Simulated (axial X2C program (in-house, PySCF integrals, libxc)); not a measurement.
# Spectroscopic constants of FlF

Calculated with an in-house relativistic program for diatomic molecules. Spin-free means the one-electron spin-free X2C Hamiltonian; two-component (2c) means X2C with spin–orbit coupling and atomic mean-field two-electron Coulomb and Gaunt terms, so the difference of the two also holds small scalar two-electron terms. Basis: Fl dyall-cv3z [14s16p11d8f1g], F dyall-av3z [7s6p3d2f] (cores contracted in-house); Gaussian nuclei, density fitting, unrestricted open shells. Masses: Fl 289 u (mass number), F 18.998 u.

Input file and command:
```json
{"zs": [114, 9], "q": 0, "bas": ["dyall-cv3z", "dyall-av3z"], "levels": ["PBE0", "HF", "PW91"], "cc": true, "r0": 2.07, "thr": -2.0, "nmax": 110, "npts": 10, "nst": 2, "ntry": 8}
```
```bash
python so2c.py task.json out
```

Keys: zs atomic numbers; q charge; bas basis sets; levels methods; cc coupled cluster on or off; r0 starting distance in Å; thr threshold in hartree for freezing inner shells (an s shell follows its p shell); nmax most natural virtual spinors; npts points on the curve; nst determinants followed; ntry starts of the search. HF also brings MP2.

State, spin-free: M_S = 1/2, Λ = 1 (beyond evenly filled blocks: π+α); electrons by block: σα: 21, σβ: 21, π+α: 13, π+β: 12, π-α: 12, π-β: 12, δ+α: 6, δ+β: 6, δ-α: 6, δ-β: 6, φ+α: 2, φ+β: 2, φ-α: 2, φ-β: 2. Fragments: Fl + F.

State, 2c: Ω = 1/2 (⟨Sz⟩ = -0.23, ⟨Lz⟩ = 0.73 at PBE0); electrons by block: 1/2: 34, -1/2: 33, 3/2: 18, -3/2: 18, 5/2: 8, -5/2: 8, 7/2: 2, -7/2: 2. Fragments: Fl + F.

```tsv
Hamiltonian	level	Re (Å)	ωe (cm⁻¹)	Be (cm⁻¹)	De (eV)	D0 (eV)	k (mdyn/Å)	μ (D)
spin-free	PBE0	2.180	474.0	0.199	4.32	4.29	2.36	-4.65
spin-free	HF	2.183	470.9	0.1985	2.30	2.27	2.33	-5.37
spin-free	MP2	2.178	480.5	0.1994	4.68	4.65	2.42	n/a
spin-free	CCSD	2.179	479.2	0.1991	4.23	4.20	2.41	n/a
spin-free	CCSD(T)	2.181	477.5	0.1987	n/a	n/a	2.4	n/a
spin-free	PW91	2.203	456.2	0.1949	4.85	4.82	2.19	-4.40
2c	PBE0	2.257	386.2	0.1857	1.75	1.72	1.57	-4.75
2c	PW91	2.286	367.7	0.1809	2.38	2.36	1.42	-4.64
```

Correlated methods: 21 electrons correlated (number of frozen shells: Fl 6 s, 5 p, 3 d, 2 f; F 1 s), 247 virtual spin orbitals or spinors in MP2, 110 natural virtuals in coupled cluster.

Dipoles are positive if F is the positive end.

The state is a single determinant with fixed occupations, the lowest that a limited PBE0 search found. Dissociation energies refer to the lowest single-determinant-based atoms at the same level and basis. De is not given where an atomic determinant may have missed its ground term or J level, or where the truncated virtual space spoils (T). Density functionals use the spin component along the axis (collinear). Coupled cluster ran in a truncated set of natural virtual spinors; the MP2 energy of the rest was added. (T) has no such correction and the atoms are truncated less, which lowers De at CCSD(T) by a hundredth of an eV or more. The 2c atoms are single determinants rather than J levels; their spin–orbit lowering is only partly caught, and De is too large by that part. This holds for PBE0, PW91. Without a current term, density functionals place determinants with orbital angular momentum somewhat too high.

No reliable constants came from CCSD (2c), CCSD(T) (2c), HF (2c), MP2 (2c): no minimum in range, unconverged points, a curve that is not smooth, a change of character along it, or the two Hamiltonians disagreeing along it.

Rough cost a point (2c) on 1 thread(s) of a shared host, integrals apart: PBE0 1.5 s, PW91 0.6 s.

The whole task took 14 min on 1 thread of Intel(R) Xeon(R) Processor @ 2.30GHz, with other jobs on the host.
